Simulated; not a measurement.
## Molecular dynamics of H₆O₃SSi

input.yaml

```yaml
crystal:
  periodic: [false, false, false]
  atoms:
    - { symbol: Si, position_ang: [-0.1585, -0.4172, -0.1241] }
    - { symbol: S, position_ang: [1.6607, 1.2793, 0.2949] }
    - { symbol: O, position_ang: [-0.2899, -0.8368, -1.6736] }
    - { symbol: O, position_ang: [-1.3917, -0.1603, 0.8988] }
    - { symbol: O, position_ang: [0.6088, -1.6889, 0.5356] }
    - { symbol: H, position_ang: [0.2181, 1.7509, -0.6702] }
    - { symbol: H, position_ang: [-0.5835, 1.2408, -0.9008] }
    - { symbol: H, position_ang: [1.1066, 1.7341, 1.4125] }
    - { symbol: H, position_ang: [0.16, -1.6309, -1.9628] }
    - { symbol: H, position_ang: [-2.0608, 0.493, 0.711] }
    - { symbol: H, position_ang: [0.7302, -1.764, 1.4788] }
magnetization:
  spin_polarized: true
basis:
  gaussian: { orbitals: "6-31G" }
hamiltonian:
  xc: pbe0
  dispersion: d4
md:
  timestep: 0.5
  n_steps: 123
  ensemble: nve
  temperature: 300.0
  initial_velocities: maxwell_boltzmann
  seed: 775463
```

Command:

```bash
$ dft run input.yaml --threads 1 --pin off --max-ram 2048MiB --backend cpu --events-out ev --progress --plain --runs-dir out
```

It starts from a rough guess of a transition structure, not a stationary point.

Output, in part (step lines, the closing report, with atoms numbered from 0):

```
md step     0: t =     0.00 fs  T =   300.0 K  F+E_penalty+E_count = -24933.40150172 eV  E_kin = 0.349002 eV  conserved = -24933.05249972 eV  (29 SCF iters)
[... lines left out ...]
Total energy: -24935.22939189 eV, -916.3527784463 hartree
Atom 0 at     0.155013    -0.550156     0.132331 Å, force    -1.034000    -0.551896    -0.636555 eV/Å
Atom 1 at     1.621744     1.094956     0.232946 Å, force    -0.548711    -0.240180     0.824668 eV/Å
Atom 2 at    -0.045429    -0.470228    -1.591420 Å, force     0.504822    -0.384275     1.039701 eV/Å
Atom 3 at    -1.389981     0.109127     0.764738 Å, force     1.444866    -0.707492    -0.062380 eV/Å
Atom 4 at     0.647097    -2.098019     0.719698 Å, force    -0.353226     2.803863    -2.337658 eV/Å
Atom 5 at    -5.567285     4.696948    -3.707317 Å, force    -1.781400     0.142502    -0.403143 eV/Å
Atom 6 at    -4.886484     4.642132    -3.553103 Å, force     1.781750    -0.142668     0.403285 eV/Å
Atom 7 at     0.462271     1.818868     0.490032 Å, force     0.476848     0.435730    -0.050073 eV/Å
Atom 8 at    -0.813204    -0.659579    -2.127654 Å, force    -0.477288    -0.418886    -0.223448 eV/Å
Atom 9 at    -2.235442     0.017807     0.289283 Å, force     0.289610    -0.113806     0.035621 eV/Å
Atom 10 at     0.599243    -2.725747     1.404506 Å, force    -0.303272    -0.822892     1.409981 eV/Å
Dipole moment:    -0.820415    -0.415682     0.072167 e Å
```

The steps, from the saved trajectory:

```
time (fs)  T (K)  potential energy less start (eV)  conserved less start (meV/atom)
      0.0    300                             0.000                             0.00
      2.0    422                            -0.142                             0.06
      4.0    726                            -0.498                            -0.28
      6.0    967                            -0.773                             0.23
      8.0   1507                            -1.409                            -0.39
     10.0   1620                            -1.535                             0.04
     12.0   1908                            -1.875                            -0.35
     14.0   1896                            -1.853                             0.34
     16.0   2050                            -2.041                            -0.43
     18.0   1839                            -1.789                             0.16
     20.0   2033                            -2.020                            -0.39
     22.0   1979                            -1.949                             0.36
     24.0   2115                            -2.115                            -0.31
     26.0   2009                            -1.987                             0.12
     28.0   2251                            -2.276                            -0.55
     30.0   2113                            -2.106                             0.27
     32.0   2178                            -2.188                            -0.20
     34.0   2094                            -2.086                             0.07
     36.0   2226                            -2.248                            -0.64
     38.0   2024                            -2.005                             0.01
     40.0   2055                            -2.043                            -0.13
     42.0   1999                            -1.976                             0.06
     44.0   2097                            -2.097                            -0.53
     46.0   2094                            -2.091                            -0.38
     48.0   2098                            -2.092                            -0.05
     50.0   2087                            -2.079                            -0.04
     52.0   2074                            -2.067                            -0.26
     54.0   2095                            -2.095                            -0.62
     56.0   1836                            -1.785                             0.10
     58.0   1828                            -1.779                            -0.12
     60.0   1765                            -1.702                             0.16
```

All steps were run. The conserved energy stayed within 0.64 meV per atom of its start (net change -0.56 meV per atom), so the integration is sound. The system heated up, since it started high on the potential surface and ran downhill. A run of 0.061 ps of so small a system gives no equilibrium averages. The orbitals stay closed-shell, which can raise the energy where a bond breaks towards radicals; this wasn't checked here. Limits of this set-up: no polarisation functions.

The step under study would form Si1–H7, S2–H6 and break Si1–S2, H6–H7. These pairs go: Si1–H7 1.88 → 8.12 Å, S2–H6 1.80 → 8.95 Å, Si1–S2 2.52 → 2.21 Å, H6–H7 0.98 → 0.70 Å. In the last frame they stand as before the step (other bonds may differ from the relaxed reactants and products). It ends as H2 + H4O3SSi. Pairs count as bonded within 1.25 times the sum of covalent radii (0.12 Å more for H–H).

Last frame:

```xyz
11
Properties=species:S:1:pos:R:3
Si 0.155 -0.550 0.132
S 1.622 1.095 0.233
O -0.045 -0.470 -1.591
O -1.390 0.109 0.765
O 0.647 -2.098 0.720
H -5.567 4.697 -3.707
H -4.886 4.642 -3.553
H 0.462 1.819 0.490
H -0.813 -0.660 -2.128
H -2.235 0.018 0.289
H 0.599 -2.726 1.405
```

Run time: 12 min on 1 thread of Arm Neoverse V2 (shared host), peak memory 0.21 GiB.
